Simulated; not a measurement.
Species: Cn20+. Configuration: [Rn] 5f6 (not the ground configuration). All-electron calculation, Dirac Kohn-Sham, LDA (Slater exchange, Perdew-Wang correlation), spin-unpolarised, spherical densities, finite nucleus; open shells fill j = l - 1/2 first; Fermi nuclear charge, rms radius 6.07 fm (estimated from 0.836 A^(1/3) + 0.57 fm). Program: a radial shooting solver on a logarithmic mesh with Libxc functionals.

Normalised radial functions P(r) = r R(r) (large component), r in bohr:

r,5d3/2
0.001384,0.0006
0.001598,0.0008
0.001845,0.0010
0.002131,0.0014
0.002442,0.0018
0.00282,0.0025
0.003256,0.0034
0.003731,0.0046
0.004309,0.0063
0.004976,0.0086
0.005701,0.0117
0.006584,0.0160
0.007604,0.0220
0.008711,0.0297
0.01006,0.0408
0.01162,0.0557
0.01331,0.0744
0.01537,0.1004
0.01775,0.1343
0.02034,0.1751
0.02349,0.2288
0.02713,0.2941
0.03108,0.3660
0.0359,0.4505
0.04146,0.5381
0.04788,0.6193
0.05485,0.6773
0.06335,0.7013
0.07316,0.6666
0.08382,0.5627
0.0968,0.3668
0.1118,0.0870
0.1281,-0.2296
0.1479,-0.5693
0.1708,-0.8397
0.1957,-0.9579
0.226,-0.8760
0.261,-0.5601
0.2991,-0.0824
0.3454,0.5175
0.3989,1.0782
0.457,1.4511
0.5278,1.6013
0.6095,1.4970
0.6983,1.2284
0.8064,0.8683
0.9314,0.5307
1.076,0.2774
1.232,0.1282
1.423,0.0469
1.644,0.0137
1.883,0.0034
2.175,0.0006
2.511,0.0001
2.877,0.0000
3.323,0.0000

5d3/2: eigenvalue -737.94 eV, 2 radial nodes at r = 0.116, 0.305 bohr, <r> = 0.556 bohr, 90 % of the charge inside 0.796 bohr.

Cost: the run behind this needed 0.25 s of wall time on one thread of Arm Neoverse N1. The host was shared with other jobs, which can slow a run.
